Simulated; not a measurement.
Lr34+, 69 electrons, occupied as [Xe] 4f14 5d1.

All-electron calculation, scalar-relativistic Kohn-Sham, SCAN, spin-polarised, spherical densities, finite nucleus; open shells are filled with parallel spins first (spin-orbit coupling, left out, can overturn this in heavy ions); meta-GGA in the generalised Kohn-Sham scheme; Fermi nuclear charge, rms radius 5.95 fm (estimated from 0.836 A^(1/3) + 0.57 fm). Program: a radial shooting solver on a logarithmic mesh with Libxc functionals.

Energy parts (hartree):
total: -36974.3477
kinetic: 46092.4461
electron-nucleus: -93161.5615
Hartree: 10633.2268
exchange-correlation: -538.4590

Orbitals (lengths in bohr, moments of r in powers of bohr; r(max) is where P^2 peaks):
orbital  occ.  eigenvalue (hartree)       <r^4>    r(max)  <1/r>      <r^2>
1s up       1             -5695.510   1.045e-07  0.006490  153.0  0.0001868
1s down     1             -5695.509   1.045e-07  0.006490  153.0  0.0001868
2s up       1             -1147.927  0.00001343   0.04012  36.18   0.002745
2s down     1             -1147.915  0.00001343   0.04012  36.18   0.002745
2p up       3             -917.2890  0.00001403   0.03565  28.00   0.002639
2p down     3             -917.2769  0.00001403   0.03565  28.00   0.002639
3s up       1             -329.3381   0.0004701    0.1146  13.17    0.01762
3s down     1             -329.3328   0.0004700    0.1146  13.17    0.01762
3p up       3             -266.6533   0.0006212    0.1203  10.92    0.01992
3p down     3             -266.6465   0.0006212    0.1203  10.92    0.01992
3d up       5             -221.6090   0.0004892   0.09914  9.965    0.01679
3d down     5             -221.5973   0.0004891   0.09915  9.965    0.01679
4s up       1             -116.8295    0.008773    0.2534  5.804    0.07862
4s down     1             -116.8106    0.008770    0.2534  5.803    0.07861
4p up       3             -96.21144     0.01284    0.2759  4.948    0.09443
4p down     3             -96.19357     0.01283    0.2759  4.948    0.09439
4d up       5             -78.83737     0.01531    0.2776  4.470     0.1009
4d down     5             -78.81457     0.01528    0.2776  4.471     0.1008
4f up       7             -61.85058     0.01405    0.2352  4.143    0.09181
4f down     7             -61.82721     0.01401    0.2352  4.144    0.09172
5s up       1             -53.70264      0.1115    0.5000  2.857     0.2870
5s down     1             -53.60521      0.1114    0.4997  2.859     0.2868
5p up       3             -46.25825      0.1638    0.5523  2.503     0.3473
5p down     3             -46.15461      0.1634    0.5523  2.505     0.3469
5d up       1             -39.29398      0.2221    0.5899  2.264     0.4013

The highest occupied level is 5d up at -1069.2 eV. For comparison, the ionisation energy in NIST's Atomic Spectra Database is 1098 eV (theoretical). In exact Kohn-Sham theory the highest level is minus the ionisation energy, but local and semilocal functionals leave it too shallow, through self-interaction and a potential that decays too fast; potentials with the right tail come closer. Summed over all electrons, <r^2> = 6.419 bohr^2, which gives a Langevin (diamagnetic) susceptibility term of -5.08 x 10^-6 cm^3/mol. The density falls to 0.001 e/bohr^3 at r = 1.32 bohr. Spin moment in Bohr magnetons: 1. The electron density at the nucleus is 1.781e+07 e/bohr^3 (large components only).

Empty levels of this run are not shown, since the potential may be unsettled where no density lies.

The run behind this took 0.28 s of wall time on one thread (processor not recorded).
